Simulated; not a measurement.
The numbers below are computed, except where a source is named.
The actinium ion Ac4+, 85 electrons, occupied as [Hg] 6p5.

Code: a radial shooting solver on a logarithmic mesh with Libxc functionals. Model: scalar-relativistic Kohn-Sham, r2SCAN, spin-polarised, spherical densities, finite nucleus; open shells are filled with parallel spins first (spin-orbit coupling, left out, can overturn this in heavy ions); meta-GGA in the generalised Kohn-Sham scheme; Fermi nuclear charge, rms radius 5.6697 fm.

Energy parts (hartree):
| part | energy |
|---|---|
| total | -25691.5761 |
| kinetic | 29793.9060 |
| electron-nucleus | -64563.7260 |
| Hartree | 9522.4042 |
| exchange-correlation | -444.1602 |

Orbitals (lengths in bohr, moments of r in powers of bohr; r(max) is where P^2 peaks; r(90%) holds 90 % of the orbital's charge):
| orbital | occ. | eigenvalue (hartree) | r(90%) | r(max) | <1/r> | <r^4> |
|---|---|---|---|---|---|---|
| 1s up | 1 | -3937.666 | 0.0265 | 0.008616 | 115.7 | 2.336e-07 |
| 1s down | 1 | -3937.664 | 0.0265 | 0.008616 | 115.7 | 2.336e-07 |
| 2s up | 1 | -729.3013 | 0.0939 | 0.05078 | 27.27 | 0.00003249 |
| 2s down | 1 | -729.3009 | 0.0939 | 0.05078 | 27.27 | 0.00003249 |
| 2p up | 3 | -612.8533 | 0.0909 | 0.04302 | 23.16 | 0.00002868 |
| 2p down | 3 | -612.8520 | 0.0909 | 0.04302 | 23.16 | 0.00002868 |
| 3s up | 1 | -183.3637 | 0.228 | 0.1434 | 10.09 | 0.001147 |
| 3s down | 1 | -183.3630 | 0.228 | 0.1434 | 10.09 | 0.001147 |
| 3p up | 3 | -150.6254 | 0.237 | 0.1454 | 8.917 | 0.001339 |
| 3p down | 3 | -150.6244 | 0.237 | 0.1454 | 8.917 | 0.001339 |
| 3d up | 5 | -120.6260 | 0.223 | 0.1188 | 8.295 | 0.001034 |
| 3d down | 5 | -120.6249 | 0.223 | 0.1188 | 8.295 | 0.001034 |
| 4s up | 1 | -46.84416 | 0.483 | 0.3203 | 4.380 | 0.02366 |
| 4s down | 1 | -46.84216 | 0.483 | 0.3203 | 4.380 | 0.02366 |
| 4p up | 3 | -36.09426 | 0.523 | 0.3406 | 3.888 | 0.03239 |
| 4p down | 3 | -36.09227 | 0.523 | 0.3406 | 3.888 | 0.03238 |
| 4d up | 5 | -24.69919 | 0.558 | 0.3444 | 3.508 | 0.04151 |
| 4d down | 5 | -24.69692 | 0.558 | 0.3444 | 3.508 | 0.04150 |
| 4f up | 7 | -12.46108 | 0.590 | 0.3027 | 3.152 | 0.05194 |
| 4f down | 7 | -12.45860 | 0.590 | 0.3027 | 3.153 | 0.05192 |
| 5s up | 1 | -11.09604 | 1.01 | 0.6749 | 1.935 | 0.4610 |
| 5s down | 1 | -11.09061 | 1.01 | 0.6750 | 1.934 | 0.4614 |
| 5p up | 3 | -7.85432 | 1.15 | 0.7481 | 1.677 | 0.7591 |
| 5p down | 3 | -7.85068 | 1.15 | 0.7484 | 1.676 | 0.7578 |
| 5d up | 5 | -4.28449 | 1.40 | 0.8551 | 1.374 | 1.673 |
| 5d down | 5 | -4.27867 | 1.40 | 0.8551 | 1.376 | 1.653 |
| 6s up | 1 | -2.77309 | 2.23 | 1.460 | 0.8292 | 10.85 |
| 6s down | 1 | -2.73609 | 2.23 | 1.456 | 0.8331 | 10.79 |
| 6p up | 3 | -1.96339 | 2.65 | 1.714 | 0.6886 | 21.33 |
| 6p down | 2 | -1.92246 | 2.65 | 1.712 | 0.6884 | 21.58 |

The highest occupied level is 6p down at -52.313 eV. Spin moment in Bohr magnetons: 1. The density falls to 0.001 e/bohr^3 at r = 3.52 bohr. The spin density at the nucleus is -9.45 e/bohr^3 (1s -1.71, 2s 0.80, 3s 1.16, 4s 1.14, 5s 4.22, 6s -15.06). For comparison, the ionisation energy in NIST's Atomic Spectra Database is 55 eV (theoretical). In exact Kohn-Sham theory the highest level is minus the ionisation energy, but local and semilocal functionals leave it too shallow, through self-interaction and a potential that decays too fast; potentials with the right tail come closer.

Timing: the run behind this needed 0.24 s (wall time) on one thread (processor not recorded).
